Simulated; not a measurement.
System: CBr$_{3}$F, charge 0, singlet. CBr3F (SMILES FC(Br)(Br)Br).
B3LYP-D3(BJ)/def2-TZVP minimum from the program:
```
C
F 1 1.3374
Br 1 1.9534 2 108.26
Br 1 1.9534 2 108.26 3 120.00
Br 1 1.9534 2 108.26 3 -120.00
```
Charge 0, spin multiplicity 1.

Quantity: atomisation energy (electronic, to ground-state atoms), in kcal/mol. Open shells are spin-unrestricted; no spin-orbit coupling. Cores are frozen in correlated methods (noble-gas shells, and filled d and f shells in the p block). No relativity. CBS(X,Y): correlation extrapolated as X^-3, Hartree-Fock from the larger set. A bracket is a step between two methods taken in the basis named. Spin-orbit terms, left out, reach several kcal/mol for Br and I, and more for heavier atoms.

CCSD(T)/CBS(cc-pVTZ,cc-pVQZ) + [CCSDT(Q) - CCSD(T)]/cc-pVDZ gives 311.3 kcal/mol.

Task: What does PBE/def2-TZVPD give here, and how do the other levels compare?

Result: PBE gives 335.0 kcal/mol, 23.7 kcal/mol above it. Differences of the others: B3LYP/def2-TZVPD -12.7; PBE0/def2-TZVPD 4.1; CCSD(T)/CBS(cc-pVTZ,cc-pVQZ) -0.6 kcal/mol. Nearer than PBE: B3LYP/def2-TZVPD, PBE0/def2-TZVPD, CCSD(T)/CBS(cc-pVTZ,cc-pVQZ).
